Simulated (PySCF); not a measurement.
These 3 structures share the formula C5H7NOSi. Computed with PBE0-D3(BJ)/def2-SVP geometry optimisation, gas phase in PySCF. Energies are electronic, without zero-point or thermal terms, for one conformer each. No frequencies were run at this level. Point groups hold within 0.08 Å.

**Question.** Rank from lowest to highest electronic energy at this level (kcal/mol).
A. `[O:1]=[CH:2][NH:3][C:4]1=[CH:5][SiH2:6][CH:7]=[CH:8]1` with O1–C2–N3–C4 0°, C2–N3–C4–C5 1°
B. `[O:1]=[C:2]=[N:3][SiH:4]1[CH2:5][CH:6]=[CH:7][CH2:8]1` with N3–Si4–C5–C6 106°, Si4–C5–C6–C7 7°, C6–C7–C8–Si4 -7°, N3–Si4–C8–C7 -106°
C. `[H]/[N:1]=[CH:2]\[SiH2:3][c:4]1[cH:5][cH:6][cH:7][o:8]1` with N1–C2–Si3–C4 -8°, C2–Si3–C4–C5 -124°

**Answer.** B (0.0), A (39.4), C (60.0).

As drawn, the lowest has a C=O bond, cumulated double bonds and a C=C bond outside aromatic rings, which the highest lacks; the highest has an aromatic ring and an N–H bond, which the lowest lacks.

| SMILES | E (Eh) | E rel (kcal/mol) | dipole (D) | point group | A, B, C (MHz) |
| --- | --- | --- | --- | --- | --- |
| O=C=N[SiH]1CC=CC1 | -613.44345 | 0.0 | 2.55 | Cs | 3672, 945.5, 912.1 |
| O=CNC1=C[SiH2]C=C1 | -613.38064 | 39.4 | 3.85 | Cs | 4119, 1092, 872.1 |
| [H]/N=C\[SiH2]c1ccco1 | -613.34784 | 60.0 | 2.52 | C1 | 3519, 1162, 974.0 |

**Question.** How do the relative energies change in single points at PBE0/pcSseg-1 (no added dispersion term) on the same geometries?

**Answer.** 
```json
{"SMILES": "O=C=N[SiH]1CC=CC1", "PBE0-D3(BJ)/def2-SVP (kcal/mol)": "0.0", "PBE0/pcSseg-1 (kcal/mol)": "0.0", "shift": "0.0"}
{"SMILES": "O=CNC1=C[SiH2]C=C1", "PBE0-D3(BJ)/def2-SVP (kcal/mol)": "39.4", "PBE0/pcSseg-1 (kcal/mol)": "41.6", "shift": "+2.2"}
{"SMILES": "[H]/N=C\\[SiH2]c1ccco1", "PBE0-D3(BJ)/def2-SVP (kcal/mol)": "60.0", "PBE0/pcSseg-1 (kcal/mol)": "60.6", "shift": "+0.6"}
```

Each column counts from its own lowest isomer. The order is unchanged; the largest shift is 2.2 kcal/mol.

Wall times with 15 atoms in the input: PBE0/pcSseg-1 NMR shielding (3 runs), 25 to 53 s each; PBE0-D3(BJ)/def2-SVP geometry optimisation (3 runs), 1.9 to 3.2 min each. They ran on one thread of Arm Neoverse N1 or Intel Xeon at 2.7 GHz (where recorded). The times give a sense of scale, and aren't a controlled comparison. Some hosts were shared with other jobs.
